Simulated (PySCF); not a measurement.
C₈H₁₁ClO.
Numbering: `[CH3:1][CH:2]([CH3:3])[C:4]1=[CH:5][CH2:6][C:7]([Cl:8])=[CH:9][O:10]1` (hydrogens: H11, H12, H13 on C1; H14 on C2; H15, H16, H17 on C3; H18 on C5; H19, H20 on C6; H21 on C9)

The calculation used PySCF 2.14.0, PBE0-D3(BJ)/def2-SVP geometry optimisation, gas phase.

(1) List the bond lengths, angles and torsions at this level.

Results:

(1) 
| bond | length (Å) |
| --- | --- |
| C1–C2, C2–C3 | 1.529 |
| C2–C4 | 1.500 |
| C4=C5 | 1.339 |
| C5–C6 | 1.501 |
| C6–C7 | 1.495 |
| C7–Cl8 | 1.731 |
| C7=C9 | 1.337 |
| C9–O10 | 1.355 |
| C4–O10 | 1.369 |
| C1–H11 and 5 like bonds | 1.100 |
| C2–H14 | 1.102 |
| C5–H18 | 1.092 |
| C6–H19, C6–H20 | 1.107 |
| C9–H21 | 1.090 |

Bonds in one row agree within 0.01 Å and their mean is given. A selection of angles:
| angle | degrees |
| --- | --- |
| C1–C2–C3 | 111.5 |
| C1–C2–C4 | 110.9 |
| C2–C4–C5 | 126.1 |
| C2–C4–O10 | 111.3 |
| C5–C4–O10 | 122.6 |
| C4–C5–C6 | 123.8 |
| C5–C6–C7 | 108.7 |
| C6–C7–Cl8 | 116.9 |
| C6–C7–C9 | 123.3 |
| Cl8–C7–C9 | 119.8 |
| C7–C9–O10 | 123.6 |
| C4–O10–C9 | 118.0 |

Torsions: C1–C2–C4–C5 118° (anticlinal); C2–C4–C5–C6 180° (antiperiplanar); C4–C5–C6–C7 0° (synperiplanar); C5–C6–C7–Cl8 180° (antiperiplanar); C6–C7–C9–O10 0° (synperiplanar); C7–C9–O10–C4 0° (synperiplanar); C2–C4–O10–C9 180° (antiperiplanar).

O10 (cyclic ether oxygen) is bent (angle 118.0°). The 7 C–C bonds span 1.337 Å (C7=C9, drawn double) to 1.529 Å (C1–C2, drawn single), a spread of 0.192 Å. Of the pairs four or more bonds apart, O10···H11 is among the closest relative to their van der Waals radii: 2.63 Å, 97 % of the sum of Bondi's values. The 6-membered ring C4–C5–C6–C7–C9–O10 has internal angles of 108.7° to 123.8° (sum 720°, against 720° for a flat polygon); it is planar, 0.00 Å rms from its mean plane, widest ring torsion 0°.

Point group: Cs (every atom within 0.08 Å of its image). No frequency check. One conformer, not necessarily the lowest.

Cost: about 5 min of CPU time on one thread; the machine was shared, so the figure is rough. These figures are those of the optimisation.
